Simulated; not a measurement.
Species: No III. Configuration: [Rn] 5f13 6f1 (not the ground configuration).

Calculated with a radial shooting solver on a logarithmic mesh with Libxc functionals: Dirac Kohn-Sham, PBE, spin-unpolarised, spherical densities, finite nucleus; open shells fill j = l - 1/2 first; Fermi nuclear charge, rms radius 5.9 fm (estimated from 0.836 A^(1/3) + 0.57 fm).

Energy parts (Ry):
part                        energy
total                  -73516.5478
kinetic                 96018.2208
electron-nucleus      -195210.4279
Hartree                 26840.4445
exchange-correlation    -1164.7853

Orbitals (lengths in bohr, moments of r in powers of bohr; r(max) is where P^2 peaks):
\begin{tabular}{lrrrrr}
orbital & occ. & eigenvalue (Ry) & <1/r> & <r^2> & r(max) \\ \hline
1s1/2 & 2 & -10987.58 & 149.4 & 0.0001930 & 0.006636 \\
2s1/2 & 2 & -2138.925 & 38.79 & 0.002789 & 0.04114 \\
2p1/2 & 2 & -2073.805 & 38.91 & 0.001866 & 0.02831 \\
2p3/2 & 4 & -1597.094 & 25.71 & 0.003019 & 0.03864 \\
3s1/2 & 2 & -558.2018 & 13.91 & 0.01816 & 0.1170 \\
3p1/2 & 2 & -527.5170 & 13.85 & 0.01609 & 0.1074 \\
3p3/2 & 4 & -414.7551 & 10.34 & 0.02209 & 0.1276 \\
3d3/2 & 4 & -366.5344 & 10.24 & 0.01635 & 0.09730 \\
3d5/2 & 6 & -345.2175 & 9.622 & 0.01792 & 0.1025 \\
4s1/2 & 2 & -151.5266 & 5.964 & 0.08252 & 0.2592 \\
4p1/2 & 2 & -137.0776 & 5.863 & 0.08109 & 0.2540 \\
4p3/2 & 4 & -106.1956 & 4.663 & 0.1064 & 0.2920 \\
4d3/2 & 4 & -83.44321 & 4.491 & 0.1031 & 0.2784 \\
4d5/2 & 6 & -78.02641 & 4.272 & 0.1106 & 0.2888 \\
4f5/2 & 6 & -48.04568 & 4.038 & 0.09899 & 0.2400 \\
4f7/2 & 8 & -46.52312 & 3.956 & 0.1025 & 0.2445 \\
5s1/2 & 2 & -36.43132 & 2.717 & 0.3339 & 0.5250 \\
5p1/2 & 2 & -30.36835 & 2.607 & 0.3539 & 0.5343 \\
5p3/2 & 4 & -22.23404 & 2.144 & 0.4650 & 0.6093 \\
5d3/2 & 4 & -13.36755 & 1.926 & 0.5562 & 0.6420 \\
5d5/2 & 6 & -12.17154 & 1.836 & 0.6013 & 0.6651 \\
6s1/2 & 2 & -6.48019 & 1.133 & 1.600 & 1.095 \\
6p1/2 & 2 & -4.63175 & 1.012 & 1.961 & 1.180 \\
6p3/2 & 4 & -3.33537 & 0.8153 & 2.809 & 1.395 \\
5f5/2 & 6 & -2.38176 & 1.337 & 1.196 & 0.7738 \\
5f7/2 & 7 & -2.20080 & 1.295 & 1.280 & 0.7904 \\
6f5/2 & 1 & -0.45868 & 0.2027 & 37.30 & 5.259 \\
6f7/2 & 0 & -0.45665 & 0.2017 & 37.78 & 5.295 \\
\end{tabular}

The highest occupied level is 6f5/2 at -6.241 eV. The electron density at the nucleus is 1.449e+07 e/bohr^3. Summed over all electrons, <r^2> = 84.45 bohr^2, which gives a Langevin (diamagnetic) susceptibility term of -66.9 x 10^-6 cm^3/mol. The density falls to 0.001 e/bohr^3 at r = 3.79 bohr.

The run behind this took 0.21 s of wall time on one thread (processor not recorded).
